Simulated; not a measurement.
Neutral meitnerium, 109 electrons, occupied as [Rn] 5f14 6d7 7s2 (a chosen configuration; the ground configuration is not known). All-electron calculation, scalar-relativistic Kohn-Sham, revPBE, spin-unpolarised, spherical densities, finite nucleus; Fermi nuclear charge, rms radius 6.02 fm (estimated from 0.836 A^(1/3) + 0.57 fm). Program: a radial shooting solver on a logarithmic mesh with Libxc functionals.

X-ray form factor f0, the Fourier transform of the density (f0(0) = 109):

sin(theta)/lambda (1/angstrom),f0 (electrons)
0.05,107.546
0.1,103.741
0.15,98.724
0.2,93.402
0.25,88.227
0.3,83.349
0.4,74.552
0.5,66.976
0.6,60.526
0.8,50.439
1,43.135
1.25,36.528
1.5,31.525
2,23.699

Cost: the run behind this took 0.19 s on one thread (processor not recorded).
